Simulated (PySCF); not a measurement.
C$_{2}$H$_{7}$BS$_{2}$, singlet, geometry from GFN2-xTB; HF/6-31G, IEF-PCM(water) run with PySCF.

This input is right and runs as meant.

Here is a job for PySCF.
```python
from pyscf import gto, scf, solvent

mol = gto.M(
    atom='''
B    -0.24831494   -0.08602288    0.15453988
H    -1.21631965   -0.53786270    0.62881117
S    -0.38046930    1.19006381   -1.07626100
C    -2.19457764    1.34637491   -1.25981995
H    -2.62554383    0.37004063   -1.45317405
H    -2.36751223    2.00442814   -2.10432250
H    -2.61576674    1.77807078   -0.35786284
S     1.34582791   -0.70336726    0.64253562
C     0.88990134   -2.03154425    1.81604384
H     0.48777459   -1.59239356    2.72315442
H     1.79973640   -2.57852874    2.03802992
H     0.16152593   -2.68976914    1.35492737
''',
    basis='6-31g',
    verbose=4,
)

mf = scf.RHF(mol)
mf = mf.PCM()
mf.with_solvent.method = 'IEF-PCM'
mf.with_solvent.eps = 78.3553
mf.kernel()
```

It converges to -899.45997 Eh.

Edit:
```diff
 mf.with_solvent.method = 'IEF-PCM'
-mf.with_solvent.eps = 78.3553
+mf.with_solvent.eps = 'water'
 mf.kernel()
```

Problem. What happens when this is run?

Solution. Eps was given the solvent's name. The program stops before any SCF cycle: `TypeError: unsupported operand type(s) for -: 'str' and 'float'`.

Edit:
```diff
 mf = mf.PCM()
-mf.with_solvent.method = 'IEF-PCM'
+mf.with_solvent.method = 'IEFPCM-SMD'
 mf.with_solvent.eps = 78.3553
```

Problem. Predict the outcome of the edited job.

Solution. The model's name is misspelt. The program stops before any SCF cycle: `RuntimeError: Unknown implicit solvent model: IEFPCM-SMD`.
